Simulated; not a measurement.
Reactions of C2H6OSn (`C[C](=O)[SnH3]`).

Program: an electronic-structure code. Geometries: PBE0-D4/def2-TZVP. ΔE: electronic, gas phase. CCSD(T)/CBS adds triple-zeta CCSD(T) − MP2 to the extrapolated MP2 energy (def2 sets, frozen cores). This one scheme is used for every species. Functionals use def2-TZVPP. B3LYP here is the variant with VWN-RPA as its local correlation; programs differ in this. Open shells (•) are unrestricted, without spin–orbit coupling. Elements past krypton have def2 core potentials. For Br, Sn outer-core shells are correlated without core-valence functions, which leaves a few kJ/mol of doubt a bond. Scalar relativity is left out up to krypton. One conformer a species, not always the lowest.

```json
{"reaction": "`C[C](=O)[SnH3]` → `[CH3][SnH2][CH]=O`", "CCSD(T)/CBS(def2) (kJ/mol)": "?"}
{"reaction": "`C[C](=O)[SnH3]` + `N=CBr` → `CC(=O)C(=N)Br` + `[SnH4]`", "CCSD(T)/CBS(def2) (kJ/mol)": "-28"}
{"reaction": "`C[C](=O)[SnH3]` + `N[SiH3]` → `[SiH3][NH][SnH3]` + `CC=O`", "CCSD(T)/CBS(def2) (kJ/mol)": "-33"}
{"reaction": "`C[C](=O)[SnH3]` + `C=CCl` → `C=[CH][SnH3]` + `CC(=O)Cl`", "CCSD(T)/CBS(def2) (kJ/mol)": "-54"}
{"reaction": "`C[C](=O)[SnH3]` + `CO[SiH3]` → `CO[SiH2][SnH3]` + `CC=O`", "CCSD(T)/CBS(def2) (kJ/mol)": "?"}
{"reaction": "`C[C](=O)[SnH3]` + H₂ → `O=[CH][SnH3]` + CH₄", "CCSD(T)/CBS(def2) (kJ/mol)": "-29"}
{"reaction": "`C[C](=O)[SnH3]` + `C#CC` → `CC#[C][SnH3]` + `CC=O`", "CCSD(T)/CBS(def2) (kJ/mol)": "-44"}
{"reaction": "`C[C](=O)[SnH3]` → `C[C]=O`• + `[SnH3]`•", "CCSD(T)/CBS(def2) (kJ/mol)": "241"}
{"reaction": "`C[C](=O)[SnH3]` → `C[CH2][Sn][OH]`", "CCSD(T)/CBS(def2) (kJ/mol)": "?"}
{"reaction": "`C[C](=O)[SnH3]` + `C[SiH](O)[SiH3]` → `C[SiH](O)[SnH3]` + `CC(=O)[SiH3]`", "CCSD(T)/CBS(def2) (kJ/mol)": "-29"}
```

(1) Fill in the missing values. (Estimate.)

Largest T1 diagnostic: 0.019, for `C[C]=O`•.

Answers

(1) The calculation gave: `C[C](=O)[SnH3]` → `[CH3][SnH2][CH]=O`: +3.5 kJ/mol; `C[C](=O)[SnH3]` + `CO[SiH3]` → `CO[SiH2][SnH3]` + `CC=O`: -47.2 kJ/mol; `C[C](=O)[SnH3]` → `C[CH2][Sn][OH]`: -181.5 kJ/mol.

Wall times of runs on species here (2 to 12 atoms): PBE0-D4/def2-TZVPP single point (24 runs), 0.05 to 8.5 s each on 2 to 4 threads; PBE0-D4/def2-TZVP vibrational analysis (19 runs), 0.15 s to 3.8 min each on 2 to 4 threads, plus one NVIDIA H100 GPU for one of the runs. They ran on various AMD EPYC, Arm Neoverse and Intel Xeon processors (where recorded). Some hosts and some GPUs were shared, so the times are rough. The program was a development build.
